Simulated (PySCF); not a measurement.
Order these species by their calculated properties.

Species are written as SMILES; each is one conformer at its optimised geometry, gas phase, non-relativistic unless stated; the electronic structure was computed with PySCF and density fitting.

Dipoles, sizes and rotational constants follow the conformer. The torsions of the flexible species, by atom-mapped SMILES:
- `[CH3:1][CH2:2][O:3][CH:4]=[O:5]`: C1–C2–O3–C4 175°, C2–O3–C4–O5 0°
- `[CH3:1][N:2]([CH3:3])[GeH:4]([GeH3:5])[GeH3:6]`: C1–N2–Ge4–Ge5 -72°
- `[CH2:1]=[CH:2][c:3]1[cH:4][cH:5][cH:6][cH:7][cH:8]1`: C1–C2–C3–C4 0°
- `[CH2:1]=[C:2]1[CH2:3][CH:4]([B:5]([Cl:6])[Cl:7])[CH2:8]1`: C3–C4–B5–Cl6 151°

The conformers of `O=S1(=O)CC=CC1` aren't listed.

Problem. Rank by vertical ionisation energy, highest first (ΔSCF wB97X-D/def2-SVPD at PBE0-D3(BJ)/def2-SVP geometries).
A. `C=CC1=CC=CC=C1`
B. `C[N](C)[GeH]([GeH3])[GeH3]`
C. `C=C1C=CC=CC=C1`
D. `CCOC=O`
E. `O=S1(=O)CC=CC1`

Solution. D (10.94 eV), E (10.33 eV), A (8.40 eV), B (7.79 eV), C (7.29 eV).

Problem. Rank by static isotropic polarisability, highest first (wB97X-D/def2-SVPD at PBE0-D3(BJ)/def2-SVP geometries).
A. `C=C1CC(B(Cl)Cl)C1`
B. `O=S1(=O)CC=CC1`
C. `[GeH3][GeH]([N](C)C)[GeH3]`
D. `C(C)OC=O`

Solution. C (136.4 au), A (97.8 au), B (69.4 au), D (45.6 au).

Problem. Rank by HOMO–LUMO gap, highest first (wB97X-D/def2-SVPD at PBE0-D3(BJ)/def2-SVP geometries).
A. `C=C1CC(B(Cl)Cl)C1`
B. `C[N](C)[GeH]([GeH3])[GeH3]`
C. `[O+]#[C-]->[Cu][Br]`
D. `C1=CC(C=CC=C1)=C`

Solution. A (9.53 eV), B (9.21 eV), C (8.26 eV), D (7.05 eV).

Problem. By how much do the two ends of that ranking differ?

Solution. By 2.48 eV, between `C=C1CC(B(Cl)Cl)C1` and `C=C1C=CC=CC=C1`.

Problem. Rank by lowest singlet excitation, lowest first (TDDFT wB97X-D/def2-SVPD at PBE0-D3(BJ)/def2-SVP geometries).
A. `C=Cc1ccccc1`
B. `O=S1(=O)CC=CC1`
C. `[O+]#[C-]->[Cu][Br]`
D. `O(C=O)CC`
E. `C1C=CC=CC(C=1)=C`

Solution. E (2.82 eV), C (4.22 eV), A (5.03 eV), D (5.93 eV), B (6.83 eV).

Problem. Give the two extremes of that set as wavelengths.

Solution. `C=C1C=CC=CC=C1`: 440 nm; `O=S1(=O)CC=CC1`: 182 nm.

Problem. Rank by dipole moment, highest first (wB97X-D/def2-SVPD at PBE0-D3(BJ)/def2-SVP geometries).
A. `O(CC)C=O`
B. `C=C1CC(B(Cl)Cl)C1`
C. `C=Cc1ccccc1`
D. `C1C(C=CC=CC=1)=C`

Solution. A (2.23 D), B (1.36 D), D (0.69 D), C (0.16 D).

Problem. Give the two extremes of that set in atomic units.

Solution. `C=Cc1ccccc1`: 0.06 au; `CCOC=O`: 0.88 au.

Problem. Rank by lowest triplet excitation (Tamm–Dancoff), highest first (TDA wB97X-D/def2-SVPD at PBE0-D3(BJ)/def2-SVP geometries).
A. `C[N](C)[GeH]([GeH3])[GeH3]`
B. `C=Cc1ccccc1`
C. `CCOC=O`
D. `C=C1C=CC=CC=C1`
E. `O=S1(=O)CC=CC1`
F. `[O+]#[C-]->[Cu][Br]`

Solution. C (5.42 eV), A (4.78 eV), E (4.36 eV), F (4.03 eV), B (3.30 eV), D (1.88 eV).

Cost: 7 timed runs behind this (TDDFT wB97X-D/def2-SVPD; inputs of 4 to 19 atoms) took 12 s to 3 min of wall time each (median 95 s), on one thread (processor not recorded).
